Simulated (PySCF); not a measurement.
B3LYP has the VWN-RPA correlation part, as in Gaussian. Excitations are Tamm–Dancoff values on a coarser integration grid. The basis has no diffuse functions, so Rydberg states are missing or too high.

Cartesian coordinates (Å):
```xyz
18

B     -2.5032    -0.7442     0.0028
N     -2.4691     0.6840     0.0001
B     -1.2557     1.4274    -0.0021
N     -0.0014     0.7165    -0.0014
B      1.2502     1.4321    -0.0037
N      2.4665     0.6933    -0.0028
B      2.5060    -0.7348     0.0002
N      1.2625    -1.4231     0.0023
B      0.0014    -0.7374     0.0015
N     -1.2571    -1.4278     0.0036
H     -3.5509    -1.3490     0.0045
H     -3.3437     1.1915    -0.0005
H     -1.2777     2.6359    -0.0045
H      1.2677     2.6407    -0.0064
H      3.3391     1.2042    -0.0044
H      3.5560    -1.3355     0.0009
H      1.2775    -2.4346     0.0044
H     -1.2683    -2.4394     0.0055
```
Charge 0, spin multiplicity 1.

### Question
Estimate the T1 excitation (TDA), S1–T1 gap (TDA), S1 excitation (TDA), HOMO and HOMO–LUMO gap that B3LYP-D3(BJ)/def2-TZVP // PBE0-D3(BJ)/def2-SVP run with PySCF returns for this input.

### Answer

```json
{
 "T1 excitation (TDA)": "5.74 eV",
 "S1–T1 gap (TDA)": "0.60 eV",
 "S1 excitation (TDA)": "6.34 eV",
 "HOMO": "-7.32 eV",
 "HOMO–LUMO gap": "7.06 eV"
}
```
